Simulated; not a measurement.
`OC(Cl)I` and `CC(O)Cl` differ in one atom or group.

PBE0-D4/def2-TZVP geometries, multiplicity 1. Each molecule was computed in one conformer, which needn't be the lowest.

Elements past krypton have def2 core potentials.

```csv
property,`OC(Cl)I`
HOMO energy (B3LYP/def2-TZVPP) / eV,-7.32
zero-point energy (PBE0-D4/def2-TZVP) / kJ/mol,87.0
HOMO–LUMO gap (ωB97M-V/def2-TZVPP) / eV,10.12
LUMO energy (B3LYP/def2-TZVPP) / eV,-1.87
"ideal-gas entropy at 298 K and 1 bar (rigid rotor, harmonic PBE0-D4/def2-TZVP) / J/(mol·K)",318
size of the dipole moment (B3LYP/def2-TZVPP) / D,0.79
```

Q: Give the same properties after the change, and the shifts. (Estimate.)

A: The calculation gave: 
```
                                                                                  property  `CC(O)Cl`  shift
                                                       HOMO energy (B3LYP/def2-TZVPP) / eV      -8.14  -0.82
                                            zero-point energy (PBE0-D4/def2-TZVP) / kJ/mol      187.6  100.6
                                                   HOMO–LUMO gap (ωB97M-V/def2-TZVPP) / eV      13.05   2.93
                                                       LUMO energy (B3LYP/def2-TZVPP) / eV       0.35   2.22
ideal-gas entropy at 298 K and 1 bar (rigid rotor, harmonic PBE0-D4/def2-TZVP) / J/(mol·K)        297    -21
                                          size of the dipole moment (B3LYP/def2-TZVPP) / D       2.24   1.45
```

With PBE0 the HOMO falls by 0.82 eV and the LUMO rises by 2.31 eV, so the gap widens by about 3.13 eV. PBE moves the HOMO by -0.53 eV and ωB97M-V by -0.97 eV. The zero-point energy changes by 100.6 kJ/mol with +9 modes. Dipoles are sizes alone; their direction can turn.

B3LYP here is the variant with VWN-RPA as its local correlation; programs differ in this.

Spin–orbit coupling is left out; it splits and shifts lone-pair levels of the heavy atoms by tenths of an eV.

Positive LUMOs are unbound, so they and the gaps depend on the basis.

Wall times of runs on species here (6 to 9 atoms): PBE0-D4/def2-TZVPP single point (2 runs), 3.7 to 5.5 s each; B97M-V/def2-TZVPP single point (2 runs), 12 to 19 s each; wB97M-V/def2-TZVPP single point (2 runs), 15 to 21 s each; PBE0-D4/def2-TZVP relaxation (2 runs), 36 to 38 s each; PBE0-D4/def2-TZVP vibrational analysis (2 runs), 2 to 3.3 min each. They ran on 2 threads of Arm Neoverse N1 or Arm Neoverse V1. The hosts were shared, and the program was a development build.
